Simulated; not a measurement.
Results of a calculation; reference values are marked as such.
Species: Hg63+. Configuration: [Ne] 3s2 3p5.

Level of theory: Dirac Kohn-Sham, PBE, spin-unpolarised, spherical densities, finite nucleus; open shells fill j = l - 1/2 first; Fermi nuclear charge, rms radius 5.4648 fm (a radial shooting solver on a logarithmic mesh with Libxc functionals).

Energy parts (hartree):
total: -15206.6779
kinetic: 18105.1971
electron-nucleus: -34662.3001
Hartree: 1542.6137
exchange-correlation: -192.1886

Orbitals (lengths in bohr, moments of r in powers of bohr; r(90%) holds 90 % of the orbital's charge):
orbital  occ.  eigenvalue (hartree)  r(90%)  <1/r>
1s1/2       2             -3236.118  0.0304  97.51
2s1/2       2             -720.4201   0.107  24.25
2p1/2       2             -700.6034  0.0939  24.16
2p3/2       4             -627.7242   0.105  19.60
3s1/2       2             -284.3442   0.246  9.602
3p1/2       2             -276.8488   0.236  9.519
3p3/2       3             -257.7464   0.253  8.283

The highest occupied level is 3p3/2 at -7013.6 eV. The electron density at the nucleus is 2.32e+06 e/bohr^3. Summed over all electrons, <r^2> = 0.2640 bohr^2, which gives a Langevin (diamagnetic) susceptibility term of -0.209 x 10^-6 cm^3/mol. For comparison, the ionisation energy in NIST's Atomic Spectra Database is 7066 eV (theoretical). In exact Kohn-Sham theory the highest level is minus the ionisation energy, but local and semilocal functionals leave it too shallow, through self-interaction and a potential that decays too fast; potentials with the right tail come closer.

Beside tabulated values, note that spin-unpolarised runs miss the spin-polarisation part of the exchange energy of open shells.

The run behind this needed 0.05 s (wall time) on one thread (processor not recorded).
